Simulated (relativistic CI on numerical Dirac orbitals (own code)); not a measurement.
**Fl62+: computed level list**

Calculated at this level of theory: Dirac-Coulomb-Breit CI, KLI orbitals optimised for each configuration, model QED (radiative potential, 1s self-energy scaled to tabulated hydrogen-like ionisation energies up to Z = 110 and extrapolated), unscaled Slater integrals (own radial code, finite nucleus).

CI space (outside the closed core [Ar] 3d10): 4s2 4p6 4d10 4f6, 4s2 4p6 4d9 4f7, 4s2 4p6 4d10 4f5 5s, 4s2 4p5 4d10 4f7, 4s2 4p6 4d10 4f4 5s2, 4s2 4p6 4d10 4f5 5p, 4s2 4p6 4d10 4f4 5s 5p, 4p6 4d10 4f8, 4s2 4p5 4d10 4f5 5s2. Levels of other configurations are missing.

The lowest level is 4s2 4p6 4d10 4f6 3P_0, with 48 % of that term; Hund's rules for 4s2 4p6 4d10 4f6 give 7F with J = 0, of which the calculation keeps J, while another term leads.

| No. | Configuration | Term | J | E (cm⁻¹) | % | Landé g | jj configuration (%) |
| --- | --- | --- | --- | --- | --- | --- | --- |
| 1 | 4s2 4p6 4d10 4f6 | 3P | 0 | 0 | 48 |  | 4f5/2^6 (99) |
| 2 | 4s2 4p6 4d10 4f6 | 5D | 1 | 330926 | 55 | 1.490 | 4f5/2^5 4f7/2 (99) |
| 3 | 4s2 4p6 4d10 4f6 | 3H | 6 | 413312 | 21 | 1.026 | 4f5/2^5 4f7/2 (99) |
| 4 | 4s2 4p6 4d10 4f6 | 5D | 2 | 423119 | 19 | 1.185 | 4f5/2^5 4f7/2 (95) |
| 5 | 4s2 4p6 4d10 4f6 | 3F | 3 | 454917 | 19 | 1.101 | 4f5/2^5 4f7/2 (95) |
| 6 | 4s2 4p6 4d10 4f6 | 3G | 4 | 480502 | 17 | 1.070 | 4f5/2^5 4f7/2 (94) |
| 7 | 4s2 4p6 4d10 4f6 | 3H | 5 | 483723 | 19 | 1.053 | 4f5/2^5 4f7/2 (95) |
| 8 | 4s2 4p6 4d10 4f6 | 7F | 0 | 692339 | 52 |  | 4f5/2^4 4f7/2^2 (97) |
| 9 | 4s2 4p6 4d10 4f6 | 5D | 2 | 699651 | 35 | 1.334 | 4f5/2^4 4f7/2^2 (95) |
| 10 | 4s2 4p6 4d10 4f6 | 5G | 6 | 736385 | 28 | 1.071 | 4f5/2^4 4f7/2^2 (98) |
| 11 | 4s2 4p6 4d10 4f6 | 7F | 3 | 747306 | 34 | 1.202 | 4f5/2^4 4f7/2^2 (91) |
| 12 | 4s2 4p6 4d10 4f6 | 3K | 7 | 766320 | 30 | 1.039 | 4f5/2^4 4f7/2^2 (99) |
| 13 | 4s2 4p6 4d10 4f6 | 7F | 1 | 772977 | 23 | 1.053 | 4f5/2^4 4f7/2^2 (95) |
| 14 | 4s2 4p6 4d10 4f6 | 7F | 4 | 774012 | 27 | 1.140 | 4f5/2^4 4f7/2^2 (91) |
| 15 | 4s2 4p6 4d10 4f6 | 5G | 5 | 778625 | 21 | 1.097 | 4f5/2^4 4f7/2^2 (92) |
| 16 | 4s2 4p6 4d10 4f6 | 3M | 10 | 785803 | 32 | 1.026 | 4f5/2^4 4f7/2^2 (99) |
| 17 | 4s2 4p6 4d10 4f6 | 3I | 5 | 794175 | 21 | 1.014 | 4f5/2^4 4f7/2^2 (98) |
| 18 | 4s2 4p6 4d10 4f6 | 1L | 8 | 801072 | 26 | 1.020 | 4f5/2^4 4f7/2^2 (98) |
| 19 | 4s2 4p6 4d10 4f6 | 3F | 2 | 803785 | 25 | 1.061 | 4f5/2^4 4f7/2^2 (97) |
| 20 | 4s2 4p6 4d10 4f6 | 3F | 3 | 818566 | 22 | 1.020 | 4f5/2^4 4f7/2^2 (96) |
| 21 | 4s2 4p6 4d10 4f6 | 5H | 4 | 821169 | 16 | 0.995 | 4f5/2^4 4f7/2^2 (96) |
| 22 | 4s2 4p6 4d10 4f6 | 3M | 9 | 827044 | 29 | 1.030 | 4f5/2^4 4f7/2^2 (98) |
| 23 | 4s2 4p6 4d10 4f6 | 5G | 2 | 827358 | 25 | 1.059 | 4f5/2^4 4f7/2^2 (97) |
| 24 | 4s2 4p6 4d10 4f6 | 3H | 6 | 833964 | 23 | 1.037 | 4f5/2^4 4f7/2^2 (97) |
| 25 | 4s2 4p6 4d10 4f6 | 3G | 4 | 837694 | 26 | 1.047 | 4f5/2^4 4f7/2^2 (98) |
| 26 | 4s2 4p6 4d10 4f6 | 3H | 5 | 845166 | 27 | 1.068 | 4f5/2^4 4f7/2^2 (98) |
| 27 | 4s2 4p6 4d10 4f6 | 5G | 3 | 848631 | 20 | 0.977 | 4f5/2^4 4f7/2^2 (96) |
| 28 | 4s2 4p6 4d10 4f6 | 3I | 6 | 849728 | 31 | 1.048 | 4f5/2^4 4f7/2^2 (98) |
| 29 | 4s2 4p6 4d10 4f6 | 3K | 7 | 856051 | 28 | 1.013 | 4f5/2^4 4f7/2^2 (97) |
| 30 | 4s2 4p6 4d10 4f6 | 3L | 8 | 858828 | 30 | 1.020 | 4f5/2^4 4f7/2^2 (97) |
| 31 | 4s2 4p6 4d10 4f6 | 5I | 6 | 859360 | 19 | 1.056 | 4f5/2^4 4f7/2^2 (98) |
| 32 | 4s2 4p6 4d10 4f6 | 3H | 4 | 877752 | 28 | 0.943 | 4f5/2^4 4f7/2^2 (97) |
| 33 | 4s2 4p6 4d10 4f6 | 3I | 7 | 898889 | 24 | 1.073 | 4f5/2^4 4f7/2^2 (95) |
| 34 | 4s2 4p6 4d10 4f6 | 3H | 5 | 902317 | 28 | 1.028 | 4f5/2^4 4f7/2^2 (94) |
| 35 | 4s2 4p6 4d10 4f6 | 3F | 2 | 911162 | 23 | 0.951 | 4f5/2^4 4f7/2^2 (94) |
| 36 | 4s2 4p6 4d10 4f6 | 3F | 3 | 915510 | 27 | 1.066 | 4f5/2^4 4f7/2^2 (94) |
| 37 | 4s2 4p6 4d10 4f6 | 3P | 0 | 919877 | 44 |  | 4f5/2^4 4f7/2^2 (90) |
| 38 | 4s2 4p6 4d10 4f6 | 3K | 8 | 929421 | 39 | 1.074 | 4f5/2^4 4f7/2^2 (95) |
| 39 | 4s2 4p6 4d10 4f6 | 3F | 4 | 930433 | 29 | 1.180 | 4f5/2^4 4f7/2^2 (97) |
| 40 | 4s2 4p6 4d10 4f6 | 3F | 4 | 937993 | 30 | 1.094 | 4f5/2^4 4f7/2^2 (94) |
| 41 | 4s2 4p6 4d10 4f6 | 3G | 5 | 945110 | 25 | 1.078 | 4f5/2^4 4f7/2^2 (96) |
| 42 | 4s2 4p6 4d10 4f6 | 3K | 6 | 962254 | 28 | 0.992 | 4f5/2^4 4f7/2^2 (93) |
| 43 | 4s2 4p6 4d10 4f6 | 3P | 1 | 978743 | 37 | 1.077 | 4f5/2^4 4f7/2^2 (92) |
| 44 | 4s2 4p6 4d10 4f6 | 3F | 2 | 989572 | 33 | 0.975 | 4f5/2^4 4f7/2^2 (93) |
| 45 | 4s2 4p6 4d10 4f6 | 3F | 3 | 1023461 | 25 | 1.050 | 4f5/2^4 4f7/2^2 (92) |

Energies count from the lowest computed level. Filled j subshells are mostly left out of the jj labels.

The mean weight of the leading LS term, summed over parents, in these 45 levels is 28 %, and that of the leading jj configuration (from the same eigenvectors) 96 %, so jj coupling describes them better and the LS labels are nominal.

At this charge energies of transitions that change n are usually good to better than 1 %, and those within a shell (Δn = 0) to a few per cent.

LS names give the leading component of a level, which can be under half, so a name can repeat, a term be missing and a line seem to break the LS rules.

Run time: the run behind this took 15 s on one thread (processor not recorded).
